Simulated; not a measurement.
Program: an electronic-structure code.

Input:

```yaml
crystal:
  periodic: [false, false, false]
  atoms:
    - { symbol: B, position_ang: [0.020549, 0.48119, -0.189009] }
    - { symbol: H, position_ang: [0.066877, 0.886217, 0.933633] }
    - { symbol: Cl, position_ang: [1.462761, 0.477218, -1.199431] }
    - { symbol: F, position_ang: [-1.119916, 0.078127, -0.715603] }
    - { symbol: Cl, position_ang: [0.53759, -2.469078, 1.118631] }
    - { symbol: H, position_ang: [0.148438, -2.307374, 2.341478] }
basis:
  gaussian: { orbitals: def2-SVPD }
hamiltonian:
  xc: b3lyp
  dispersion: d4
neb:
  order_check: false
  images: 7
  f_tol: 0.03
  max_iterations: 8
  final_atoms:
    - { symbol: B, position_ang: [0.15991492, -0.64965482, -0.59097372] }
    - { symbol: H, position_ang: [-0.05700316, 0.30312065, 2.25389389] }
    - { symbol: Cl, position_ang: [1.53288558, 0.39404355, -0.90787153] }
    - { symbol: F, position_ang: [-1.04997863, -0.12942386, -0.56820143] }
    - { symbol: Cl, position_ang: [0.35776898, -2.3712252, -0.32154142] }
    - { symbol: H, position_ang: [0.17271131, -0.40056031, 2.4243932] }
  initial_path: idpp
  relax_end_points: true
```

Launched with:

```bash
$ dft run input.yaml --threads 4 --pin off --max-ram 5120MiB --backend cpu --events-out ev --progress --plain --runs-dir out
```

Task: What happens when this is run?

Result: The input was rejected before any iteration.

```
Error: invalid value for `basis.gaussian`: such a run doesn't read neb.relax_end_points; remove what it names
```

Time and hardware: the B3LYP-D4/def2-SVPD path search behind this (6 atoms in its input) lasted 0.02 s of wall time on 4 threads of Arm Neoverse V1. The host was shared, and the program was a development build.
